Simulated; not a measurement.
Program: an electronic-structure code. Geometries: PBE0-D4/def2-TZVP. ΔE: electronic, gas phase. CCSD(T)/CBS adds triple-zeta CCSD(T) − MP2 to the extrapolated MP2 energy (def2 sets, frozen cores). DFT in def2-TZVPP. B3LYP here is the variant with VWN-RPA as its local correlation; programs differ in this. One conformer a species, not always the lowest.

Reaction (substitution at a C–Si bond): `O[SiH2]C=S` + `C=C(O)O` → `C=C(O)OC=S` + `O[SiH3]`

`O[SiH2]C=S`:

Z-matrix (Å, degrees):
```
Si
C 1 1.886
O 1 1.634 2 107.6
H 1 1.486 2 108.5 3 -120.9
H 1 1.486 2 108.4 3 120.9
S 2 1.614 1 120.1 3 -0.1
H 2 1.093 1 121.1 3 180.0
H 3 0.968 1 112.2 2 0.1
```

`C=C(O)O`:

```xyz
8

C    -0.126   -1.001   -0.517
C     0.117    0.108    0.177
O     0.975    0.161    1.204
O    -0.443    1.322   -0.034
H     0.380   -1.918   -0.260
H    -0.827   -0.996   -1.339
H     0.979    1.062    1.543
H    -1.055    1.262   -0.773
```

`C=C(O)OC=S`:

Cartesian coordinates in Å:
```
C 0.739 1.578 0.040
C 0.125 0.411 0.186
O -0.514 -0.044 1.276
O 0.106 -0.467 -0.851
C -0.498 -1.661 -0.767
S -0.516 -2.694 -1.997
H 0.769 2.294 0.849
H 1.216 1.817 -0.897
H -0.462 0.623 1.967
H -0.964 -1.857 0.194
```

`O[SiH3]`:

Z-matrix (Å, degrees):
```
Si
O 1 1.648
H 1 1.489 2 111.7
H 1 1.489 2 111.7 3 120.9
H 1 1.481 2 105.9 3 -119.6
H 2 0.957 1 117.9 3 -60.5
```

CCSD(T)/CBS gives +51.2 kJ/mol.

(1) Another level gave +43.6 kJ/mol. Which?
A. B3LYP/def2-TZVPP
B. B2PLYP/def2-TZVPP
C. CCSD/def2-TZVPP
D. SCS-MP2/def2-TZVPP

Largest T1 diagnostic among the species: 0.016.

Answers

(1) D. SCS-MP2/def2-TZVPP 43.6, B3LYP 34.4, CCSD/def2-TZVPP 48.0, B2PLYP 38.5 kJ/mol.

In def2-TZVPP, CCSD(T) changes the Hartree–Fock value by +6.6 kJ/mol (the triples alone add −1.8 kJ/mol) and MP2 changes it by +5.9 kJ/mol. From PBE to PBE0 (25 % exact exchange), in def2-TZVPP and without D4, ΔE moves by +5.8 kJ/mol.

CCSD(T)/CBS has its own doubt, a few kJ/mol and more with outer-core shells, so smaller differences from it don't rank the levels.

Wall-clock times of runs on species here (6 to 10 atoms): PBE0-D4/def2-TZVPP single point (4 runs), 1 to 3.6 s each; PBE0-D4/def2-TZVP relaxation (4 runs), 6 to 33 s each; PBE0-D4/def2-TZVP vibrational analysis (3 runs), 22 s to 2.2 min each; CCSD(T)/def2-TZVPP single point (4 runs), 5.5 s to 3.7 min each. They ran on 2 to 4 threads of Arm Neoverse V1 (where recorded). Some hosts were shared with other jobs. The program was a development build.
